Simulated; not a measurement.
Results of a calculation; reference values are marked as such.
Question: Isoelectronic series with 28 electrons, each ion in its NIST ground configuration. Level of theory: Dirac Kohn-Sham, LDA (Slater exchange, Perdew-Wang correlation), spin-unpolarised, spherical densities, finite nucleus; open shells fill j = l - 1/2 first; Fermi nuclear charge, rms radius of each element as measured or else 0.836 A^(1/3) + 0.57 fm (a radial shooting solver on a logarithmic mesh with Libxc functionals). Total energies (hartree) and orbital eigenvalues (hartree):

ion,configuration,E (hartree),3d5/2,3d3/2
Ni,[Ar] 3d8 4s2,-1518.10291,-0.33167,-0.34051
Kr8+,[Ar] 3d10,-2768.42238,-7.89912,-7.94885
Ru16+,[Ar] 3d10,-4431.80292,-23.60541,-23.77334
Te24+,[Ar] 3d10,-6522.09989,-46.55897,-46.98002
Nd32+,[Ar] 3d10,-9059.9820,-76.67092,-77.55701
Er40+,[Ar] 3d10,-12073.1276,-113.9224,-115.5816
Po56+,[Ar] 3d10,-19685.7981,-209.8787,-214.4973
U64+,[Ar] 3d10,-24402.0887,-268.6271,-275.7345
Fm72+,[Ar] 3d10,-29844.5180,-334.5933,-345.1062
Hs80+,[Ar] 3d10,-36151.6249,-407.8085,-422.8616

Estimate the row of Os48+ ([Ar] 3d10).

Answer: E (hartree) -15598.5471; 3d5/2 -158.3190; 3d3/2 -161.1760.

Timing: 11 timed runs behind this took 0.07 to 0.1 s of wall time each (median 0.08 s), on one thread (processor not recorded).
